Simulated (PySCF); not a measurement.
[Eu(mal)]2+ at several levels of theory

Computed with PySCF 2.14.0 (density fitting, no spin-orbit coupling) at the geometry relaxed with PBE0:

```xyz
9
[Eu(mal)]2+ (singlet in the valence; each metal's 4f electrons, 6 of them, lie in its core potential, out of spins and levels)
Eu    0.0000    0.0000   -0.5528
O     1.3012    0.0000    1.0675
O    -1.3012    0.0000    1.0675
C     1.2174    0.0000    2.3666
C    -1.2174    0.0000    2.3666
C     0.0000    0.0000    3.0430
H     2.1756    0.0000    2.9088
H    -2.1756    0.0000    2.9088
H     0.0000    0.0000    4.1356
```

```tsv
level	basis	state	HOMO (eV)	gap (eV)	charge on Eu1 (e)	population of f-type functions on Eu1 (polarisation alone where 4f lies in the core)	dipole about the centre of mass (D)	largest force component (eV/Å)
PBE0	Eu lcecp-1-SVP with ECP52, O def2-SVP, C def2-SVP, H def2-SVP	singlet	-16.85	4.52	1.84	0.07	0.48	0.01
wB97X	the same	singlet	-18.89	8.83	1.88	0.07	1.09	0.17
PBE0	Eu lcecp-1-TZVP with ECP52, O def2-TZVP, C def2-TZVP, H def2-TZVP	singlet	-16.73	4.52	1.97	0.07	0.47	0.50
```

In the lcecp rows the 4f levels are missing from HOMO and gap, and the state counts the valence alone.

Charges are Mulliken's, which hang on the basis. The relaxation used the grid (50, 194), these runs (75, 302) or, all-electron (x2c bases, spin-free X2C Hamiltonian), (99, 590).

Problem. What does r2SCAN with Eu lcecp-1-SVP with ECP52, O def2-SVP, C def2-SVP, H def2-SVP give here?

Solution. state singlet, HOMO (eV) -16.05, gap (eV) 3.07, charge on Eu1 (e) 1.83, population of f-type functions on Eu1 (polarisation alone where 4f lies in the core) 0.06, dipole about the centre of mass (D) 0.37, largest force component (eV/Å) 0.34. Time: 11 s on 2 threads of Arm Neoverse V2 (shared host), from an already converged density.

In the first row's basis the gap widens with exact exchange: 3.1 eV for r2SCAN (none); 4.5 eV for PBE0 (a fixed share); 8.8 eV for wB97X (rising or full at long range).

An lcecp potential fixes the number of 4f electrons, so in runs with it no electron can move into or out of that shell.
